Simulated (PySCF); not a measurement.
## Correlation energy of Po⁻ (polonium, charge -1)

[Xe] 4f14 5d10 6s2 6p5, 2P determinant. All numbers are calculated (PySCF 2.14, the spin-free X2C one-electron Hamiltonian (Gaussian nucleus), in aug-cc-pVQZ-DK3 (10s9p7d4f2g, 118 functions)). Frozen: [Xe] 4f14 5d10; 7 electrons correlated.

| level | correlation energy (mhartree) |
| --- | --- |
| CCSD | -128.89 |
| (T) | -5.83 |
| CCSD(T) | -134.72 |

Diagnostics: T1 = 0.0085, D1 = 0.0198, largest double amplitude 0.029.

Spin-orbit coupling, absent here, splits the open shell strongly.

Cost of the coupled-cluster step: about 28 core-seconds, for 7 correlated electrons.

Iterations:

```
CC2 = 0
CCSD nocc = (np.int64(4), np.int64(3)), nmo = (79, 79)
frozen orbitals [[0, 1, 2, 3, 4, 5, 6, 7, 8, 9, 10, 11, 12, 13, 14, 15, 16, 17, 18, 19, 20, 21, 22, 23, 24, 25, 26, 27, 28, 29, 30, 31, 32, 33, 34, 35, 36, 37, 38], [0, 1, 2, 3, 4, 5, 6, 7, 8, 9, 10, 11, 12, 13, 14, 15, 16, 17, 18, 19, 20, 21, 22, 23, 24, 25, 26, 27, 28, 29, 30, 31, 32, 33, 34, 35, 36, 37, 38]]
max_cycle = 100
direct = 0
conv_tol = 1e-08
conv_tol_normt = 1e-06
diis_space = 8
diis_start_cycle = 0
Init t2, MP2 energy = -0.115097807210745
Init E_corr(UCCSD) = -0.115097807212942
cycle = 1  E_corr(UCCSD) = -0.125274671894976  dE = -0.0101768647  norm(t1,t2) = 0.0432446
cycle = 2  E_corr(UCCSD) = -0.127816127789087  dE = -0.00254145589  norm(t1,t2) = 0.0150255
cycle = 3  E_corr(UCCSD) = -0.128811351361798  dE = -0.000995223573  norm(t1,t2) = 0.00684158
cycle = 4  E_corr(UCCSD) = -0.128930512415847  dE = -0.000119161054  norm(t1,t2) = 0.00215506
cycle = 5  E_corr(UCCSD) = -0.128880597119911  dE = 4.99152959e-05  norm(t1,t2) = 0.00104931
cycle = 6  E_corr(UCCSD) = -0.128881026142092  dE = -4.2902218e-07  norm(t1,t2) = 0.000368098
cycle = 7  E_corr(UCCSD) = -0.128886936740501  dE = -5.91059841e-06  norm(t1,t2) = 0.000130738
cycle = 8  E_corr(UCCSD) = -0.128886179872745  dE = 7.56867756e-07  norm(t1,t2) = 4.96779e-05
cycle = 9  E_corr(UCCSD) = -0.12888595982048  dE = 2.20052265e-07  norm(t1,t2) = 1.77216e-05
cycle = 10  E_corr(UCCSD) = -0.128886065818222  dE = -1.05997742e-07  norm(t1,t2) = 5.75277e-06
cycle = 11  E_corr(UCCSD) = -0.128886035258285  dE = 3.05599368e-08  norm(t1,t2) = 1.77512e-06
cycle = 12  E_corr(UCCSD) = -0.128886052016505  dE = -1.67582197e-08  norm(t1,t2) = 6.03505e-07
cycle = 13  E_corr(UCCSD) = -0.128886054236097  dE = -2.21959232e-09  norm(t1,t2) = 1.46274e-07
UCCSD converged
E(UCCSD) = -22189.09838640247  E_corr = -0.1288860542360969
UCCSD(T) correction = -0.00583207029808729
```
